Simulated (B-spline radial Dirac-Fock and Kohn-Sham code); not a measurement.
# Bk⁺: non-radiative channels of the N1 vacancy

System: the Bk⁺ ion, configuration [Rn] 5f9 7s1.

Calculated with a radial atomic solver, using independent-particle rates on relativistic LDA orbitals of the hole state (multipoles up to L = 3, Coulomb Auger matrix elements, transition energies from Dirac-Fock). Kinetic energies are configuration averages from the vacuum level; the two-hole energies are estimated from single-hole states.

| transition | kinetic energy (eV) | width (meV) | share (%) |
| --- | --- | --- | --- |
| N1-N2O4 | 21.15 | 1410 | 9.1 |
| N1-N2O5 | 32.94 | 2240 | 14.5 |
| N1-N3O1 | 61.32 | 792 | 5.1 |
| N1-N3O2 | 138.7 | 983 | 6.4 |
| N1-N2O6 | 157.3 | 566 | 3.7 |
| N1-N2O7 | 158.9 | 616 | 4.0 |
| N1-N3O3 | 218.7 | 783 | 5.1 |
| N1-N3O4 | 334.7 | 661 | 4.3 |
| N1-N3O5 | 346.9 | 819 | 5.3 |
| N1-N4O1 | 356.0 | 339 | 2.2 |
| N1-N5O1 | 412.7 | 468 | 3.0 |
| N1-N6N7 | 695.3 | 329 | 2.1 |
| N1-N7N7 | 711.4 | 291 | 1.9 |
| N1-N6O1 | 802.8 | 404 | 2.6 |
| N1-N7O1 | 817.7 | 521 | 3.4 |
| N1-N6O3 | 959.9 | 282 | 1.8 |

Coster-Kronig rates are the weakest part of this model and often come out 1.5 to 2.5 times too large. The listed channels hold 75 % of the non-radiative rate. Summed by principal shells, of 15.4 eV in all: NNO 80.4 %, NNP 8.6 %, NNN 7.3 %, NOO 2.9 %, NOP 0.5 %, NNQ 0.2 %.
